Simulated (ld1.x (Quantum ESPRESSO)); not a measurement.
## Pseudopotential generation for Cd: PAW, PW91, fully relativistic.

ld1.x (Quantum ESPRESSO) 7.5 input, shortened:

```
&input
   title='Cd', zed=48., rel=2, dft='PW91', iswitch=3,
   config='[Kr] 4d10 5s2 5p0', rel_dist='average'
 /
 &inputp
   pseudotype=3, lpaw=.true., tm=.true., lloc=-1, rcloc=2.55,
   nlcc=.false.,
   which_augfun='PSQ', rmatch_augfun_nc=.true.
 /
6
5S  1  0   2.00   0.00  1.80  2.15  0.0
5S  1  0   0.00   1.45  1.80  2.15  0.0
5P  2  1   0.00   0.00  2.55  3.40  0.0
5P  2  1   0.00   0.20  2.55  3.40  0.0
4D  3  2  10.00   0.00  1.50  1.95  0.0
4D  3  2   0.00   2.85  1.50  1.95  0.0
 &test
   configts(1)='4d10 5s2 5p0'
 /
```

Open shells are filled in proportion to 2j + 1 (rel_dist='average').

All-electron outer shells of the reference configuration (PW91, scalar-relativistic, ld1.x):

```csv
shell,level (eV),outermost node (bohr),outermost maximum (bohr)
4s,-105.97,0.43,0.79
4p,-67.02,0.43,0.84
4d,-11.79,0.42,0.98
5s,-5.73,1.07,2.32
5p,-1.24,1.20,3.33
```

Calculated quality:

```json
{
  "Largest excitation error": "-565 meV (all-electron minus pseudo) for 4d8 5s0 5p0, out of 7 test configurations",
  "Density cutoff estimated by the generator": "178 Ry"
}
```

The ghost test of this file was not conclusive.

Generation and tests took about 4.4 s on one core of a shared server CPU.
